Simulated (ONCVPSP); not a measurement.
**Logarithmic derivatives: scandium (Sc), ONCV**

scandium (Sc), optimised norm-conserving Vanderbilt (ONCV), made with ONCVPSP 4.0.1 (PBEsol, scalar-relativistic). Core [Ne], reference 3s2 3p6 3d1 4s1 (charge +1). Waves: 3s+4s: rc 1.70 bohr, ncon 5, nbas 8, qcut 7.9 1/bohr, 3 projectors, debl 1.8 Ha; 3p: rc 1.80 bohr, ncon 3, nbas 8, qcut 7.3 1/bohr, 2 projectors, debl 0.4 Ha; 3d: rc 1.35 bohr, ncon 5, nbas 9, qcut 6.6 1/bohr, 2 projectors, debl 1 Ha. Local part: polynomial inside 0.95 bohr (lpopt 5, dvloc0 1 Ha). Core correction: polynomial model core, fcfact 1.18.

In the p channel the program set the typed energies aside and used -1.490, 0.250 Ha.

The phase is arctan(r·R′/R) of the radial function R(r), unwrapped; energies in Ha, scanned from -4 to 5 Ha. A pole is an energy at which the radial function vanishes at the test radius. The pseudo phase is shifted by a multiple of π to meet the all-electron one at the reference energy, and phase errors are pseudo minus all-electron; the curves can meet again beyond the range given. Levels narrower than the energy grid can be missing from the lists of poles.

Q: For each channel, where are the poles, and over which energies does the pseudopotential scatter like the atom?

A:

```tsv
channel	radius (bohr)	reference energy (Ha)	poles, all-electron	poles, pseudo	unbroken range about the reference energy with phases within 0.05 rad	phase error 1 Ha above the reference energy (rad)
s	1.73	-0.36	-1.83	-1.83	the whole range	+0.000
p	1.82	-1.49	-1.06	-1.06	the whole range	-0.000
d	1.37	-0.37	1.36	1.36	below 4.2	+0.000
```

Phases in the s channel:

| E (Ha) | all-electron | pseudo |
| --- | --- | --- |
| -3.98 | 1.154 | 1.154 |
| -3.74 | 1.099 | 1.099 |
| -3.50 | 1.014 | 1.014 |
| -3.26 | 0.870 | 0.870 |
| -3.02 | 0.577 | 0.577 |
| -2.78 | -0.079 | -0.079 |
| -2.54 | -0.875 | -0.875 |
| -2.30 | -1.276 | -1.276 |
| -2.06 | -1.464 | -1.464 |
| -1.82 | -1.574 | -1.574 |
| -1.58 | -1.649 | -1.649 |
| -1.34 | -1.709 | -1.709 |
| -1.10 | -1.762 | -1.762 |
| -0.86 | -1.813 | -1.813 |
| -0.62 | -1.867 | -1.867 |
| -0.38 | -1.929 | -1.929 |
| -0.14 | -2.003 | -2.003 |
| 0.10 | -2.099 | -2.099 |
| 0.34 | -2.231 | -2.231 |
| 0.58 | -2.420 | -2.420 |
| 0.82 | -2.697 | -2.697 |
| 1.06 | -3.073 | -3.073 |
| 1.30 | -3.478 | -3.478 |
| 1.54 | -3.807 | -3.807 |
| 1.78 | -4.036 | -4.036 |
| 2.02 | -4.190 | -4.190 |
| 2.26 | -4.297 | -4.297 |
| 2.50 | -4.375 | -4.375 |
| 2.74 | -4.434 | -4.434 |
| 2.98 | -4.480 | -4.480 |
| 3.22 | -4.517 | -4.517 |
| 3.46 | -4.548 | -4.548 |
| 3.70 | -4.574 | -4.574 |
| 3.94 | -4.597 | -4.597 |
| 4.18 | -4.617 | -4.617 |
| 4.42 | -4.635 | -4.635 |
| 4.66 | -4.651 | -4.651 |
| 4.90 | -4.665 | -4.666 |

Cost: the ONCVPSP run behind this needed 4.3 s (wall time) on one thread (processor not recorded).
